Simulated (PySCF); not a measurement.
Compound: C4H6AlCl.
Cartesian coordinates in Å at the PBE0-D3(BJ)/def2-SVP level; atoms count from 1:
```xyz
12
C4H6AlCl angstrom
C      3.026   -0.302    0.184
C      1.629    0.081    0.269
C      0.452    0.408    0.339
Al    -1.386    0.855    0.437
C     -2.795   -0.474    0.476
Cl    -1.888    2.906    0.493
H      3.324   -0.463   -0.864
H      3.216   -1.236    0.735
H      3.678    0.481    0.603
H     -2.851   -0.997   -0.494
H     -3.785   -0.042    0.685
H     -2.581   -1.244    1.235
```

The closed-shell ground state was solved at several levels (PySCF, density fitting, gas phase, non-relativistic).

```csv
level,basis functions,total energy (Eh),HOMO (eV),LUMO (eV),gap (eV),dipole (D)
PBE0/def2-TZVP,234,-858.3247,-7.68,-1.13,6.55,2.81
PBE0/cc-pVTZ,272,-858.3303,-7.66,-1.12,6.54,2.85
"PBE0/6-311+G(2d,p)",214,-858.3093,-7.71,-1.20,6.51,2.88
B97-2/pcSseg-1,146,-858.6473,-7.48,-1.23,6.25,3.11
PBE0/STO-3G,44,-848.4958,-5.44,2.72,8.16,3.07
```

(1) What might PBE0/6-31G* (104 basis functions) give for the same quantities?

(2) Over all these levels, which gives the widest orbital gap and which the narrowest?

(3) How much does the basis alone move the frontier levels among the 5 PBE0 rows (the withheld one included)?

(4) How far do the dipole and the HOMO energy spread over the levels?

## Answers

(1) Total energy -858.2057 Eh, HOMO -7.51 eV, LUMO -1.07 eV, gap 6.44 eV, dipole 3.19 D.

(2) PBE0/STO-3G (global hybrid, 25 % exact exchange) has the widest, 8.16 eV, and B97-2/pcSseg-1 (global hybrid, 21 % exact exchange) the narrowest, 6.25 eV. Functional and basis both differ between the two, so the spread mixes both effects.

(3) The HOMO by 2.27 eV and the LUMO by 3.92 eV. By rising basis size (HOMO, LUMO in eV): STO-3G -5.44, 2.72; 6-31G* -7.51, -1.07; 6-311+G(2d,p) -7.71, -1.20; def2-TZVP -7.68, -1.13; cc-pVTZ -7.66, -1.12.

(4) The dipole runs from 2.81 to 3.19 D (mean 2.99 D) and the HOMO from -7.71 to -5.44 eV.

Wall time of the runs with 12 atoms in the input: PBE0/STO-3G NMR shielding, 3 s; PBE0/6-31G* NMR shielding, 7.8 s; B97-2/pcSseg-1 NMR shielding, 10 s; PBE0/6-311+G(2d,p) NMR shielding, 21 s; PBE0/def2-TZVP NMR shielding, 27 s; PBE0/cc-pVTZ NMR shielding, 33 s. They ran on one thread of Arm Neoverse V2. The times give a sense of scale, and aren't a controlled comparison. The hosts were shared with other jobs.
